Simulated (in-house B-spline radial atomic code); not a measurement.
Ionisation energies along the 35-electron series, configuration [Ar] 3d10 4s2 4p5, as differences of self-consistent energies. Dirac energy differences include first-order Breit, QED and recoil terms. NIST's values go from ground level to ground level; the uncertainty of those that are theory runs from under 0.1 % in few-electron ions to several per cent in heavy many-electron ones. Computed with a radial B-spline atomic code at the basis-set limit: Dirac-Hartree-Fock, average of the configuration, finite nuclei.

For ions that NIST doesn't list, the configuration is carried over from the isoelectronic series.

```
  ion  configuration after  ionisation energy (eV)  IE/(q+1)² (eV)  Breit and QED recoil part (eV)  tabulated value (eV)    tabulated kind  computed minus tabulated (eV)
Bh72+    [Ar] 3d10 4s2 4p4                  5882.3          1.1038                         -10.353                  5640  tabulated theory                            242
Hs73+    [Ar] 3d10 4s2 4p4                       ?               ?                               ?                     ?  tabulated theory                              ?
Mt74+    [Ar] 3d10 4s2 4p4                  6205.5          1.1032                          -11.26                  5930  tabulated theory                            275
Ds75+    [Ar] 3d10 4s2 4p4                  6371.2           1.103                         -11.738                  6080  tabulated theory                            291
Rg76+    [Ar] 3d10 4s2 4p4                       ?               ?                               ?                     -                 -                              -
Cn77+    [Ar] 3d10 4s2 4p4                       ?               ?                               ?                     -                 -                              -
Fl79+    [Ar] 3d10 4s2 4p4                  7062.8          1.1036                         -13.827                     -                 -                              -
Mc80+    [Ar] 3d10 4s2 4p4                  7243.2           1.104                         -14.395                     -                 -                              -
Lv81+    [Ar] 3d10 4s2 4p4                  7426.7          1.1045                         -14.982                     -                 -                              -
Ts82+    [Ar] 3d10 4s2 4p4                  7613.4          1.1052                         -15.588                     -                 -                              -
Og83+    [Ar] 3d10 4s2 4p4                  7803.4          1.1059                         -16.213                     -                 -                              -
```

**Question.** Fill in the row of Hs73+.

**Answer.** ionisation energy (eV): 6042.5; IE/(q+1)² (eV): 1.1035; Breit and QED recoil part (eV): -10.799; tabulated value (eV): 5780; computed minus tabulated (eV): 263.

**Question.** Fill in the row of Rg76+.

**Answer.** ionisation energy (eV): 6539.8; IE/(q+1)² (eV): 1.103; Breit and QED recoil part (eV): -12.234.

**Question.** Fill in the row of Cn77+.

**Answer.** ionisation energy (eV): 6711.2; IE/(q+1)² (eV): 1.1031; Breit and QED recoil part (eV): -12.747.

Where a p, d or f electron is removed, the computed value is a mean over both j, so it misses the tabulated one by a part of the spin-orbit splitting; averaging over terms and missing correlation add to the gap, relatively most at low charge.

Time and hardware: 22 timed runs behind this needed 0.3 to 0.73 s of wall time each (median 0.56 s), on one thread (processor not recorded).
